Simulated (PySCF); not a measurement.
Electronic structure of Fm (fermium, neutral) at the BLYP level

Configuration: [Rn] 5f11 6d1 7s2, one real determinant (an excited configuration). Computed with PySCF 2.14 in cc-pVDZ-X2C (9s8p6d4f1g, 100 functions), with scalar relativity by spin-free X2C-1e.

```
Total energy                                                  : -34730.95 hartree
One-electron energy                                           : -47002.60 hartree
Hartree (Coulomb) energy                                      : 12845.17 hartree
Exchange-correlation energy                                   : -573.52 hartree
⟨S²⟩                                                          : 6.0018
⟨L²⟩                                                          : 40.047
Sum of ⟨r⟩                                                    : 59.12 bohr
Sum of ⟨r²⟩                                                   : 91.33 bohr²
Traceless quadrupole moment −½Σ⟨3z² − r²⟩ along its main axis : -2.17 e·bohr²
Langevin diamagnetic susceptibility                           : -72.3 ×10⁻⁶ cm³/mol
Time after the integrals                                      : about 7 core-seconds
```

| shell | electrons | mean orbital energy (hartree) | spread (hartree) | rms radius, mean of both spins (bohr) |
| --- | --- | --- | --- | --- |
| 1s α | 1 | -5207.05694 | 0 | 0.0134 |
| 1s β | 1 | -5207.05679 | 0 | 0.0134 |
| 2s α | 1 | -1005.74449 | 0 | 0.0543 |
| 2s β | 1 | -1005.74326 | 0 | 0.0543 |
| 2p α | 3 | -818.45473 | 0.00037 | 0.0524 |
| 2p β | 3 | -818.45355 | 0.00006 | 0.0524 |
| 3s α | 1 | -260.74111 | 0 | 0.139 |
| 3s β | 1 | -260.72498 | 0 | 0.139 |
| 3p α | 3 | -209.47490 | 0.00321 | 0.146 |
| 3p β | 3 | -209.45784 | 0.00184 | 0.146 |
| 3d α | 5 | -166.60047 | 0.00485 | 0.135 |
| 3d β | 5 | -166.58655 | 0.00141 | 0.135 |
| 4s α | 1 | -69.64325 | 0 | 0.297 |
| 4s β | 1 | -69.63230 | 0 | 0.297 |
| 4p α | 3 | -52.82629 | 0.00448 | 0.323 |
| 4p β | 3 | -52.81693 | 0.00355 | 0.323 |
| 4d α | 5 | -36.70297 | 0.00767 | 0.338 |
| 4d β | 5 | -36.69255 | 0.00482 | 0.338 |
| 4f α | 7 | -20.96759 | 0.01149 | 0.328 |
| 4f β | 7 | -20.95157 | 0.01159 | 0.328 |
| 5s α | 1 | -16.13493 | 0 | 0.601 |
| 5s β | 1 | -16.08396 | 0 | 0.601 |
| 5p α | 3 | -10.69651 | 0.00906 | 0.678 |
| 5p β | 3 | -10.63329 | 0.00417 | 0.678 |
| 5d α | 5 | -5.21721 | 0.02140 | 0.792 |
| 5d β | 5 | -5.14484 | 0.00361 | 0.792 |
| 6s α | 1 | -2.34400 | 0 | 1.32 |
| 6s β | 1 | -2.28145 | 0 | 1.32 |
| 6p α | 3 | -1.06054 | 0.00224 | 1.67 |
| 6p β | 3 | -1.01242 | 0.01327 | 1.67 |
| 5f α | 7 | -0.36855 | 0.02764 | 1.20 |
| 5f β | 4 | -0.31430 | 0.00968 | 1.20 |
| 7s α | 1 | -0.17608 | 0 | 3.90 |
| 7s β | 1 | -0.16225 | 0 | 3.90 |
| 6d α | 1 | -0.07064 | 0 | 3.37 |

⟨L²⟩ = 40.05 against 72 for a pure L term, so this real determinant mixes terms. Spin-orbit coupling, absent here, splits the open shell strongly.

Densities and radii are taken from the X2C orbitals without a picture-change correction, which distorts them close to the nucleus.
